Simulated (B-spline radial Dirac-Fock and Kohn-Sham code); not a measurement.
The computed values come from a radial B-spline solver: Dirac-Fock energy differences between relaxed states, corrected for Breit and QED terms. Free neutral atoms up to Cf, the lines Kα1, Kβ1, Lα1, Lβ1, Lβ2, Lγ1, Lℓ and Mα1 where both subshells are closed (so no Lα of most 3d metals and no Mα of most lanthanides); Na, Y were not searched.

Problem. As Kβ1 is computed at 11722.9 eV. Which of the searched lines of other elements lie within 110 eV and could overlap it in an energy-dispersive spectrum?

Solution. Rn Lα1 at 11724.6 eV (+2); Re Lγ1 at 11682.4 eV (-40); Hg Lβ1 at 11822.3 eV (+99).
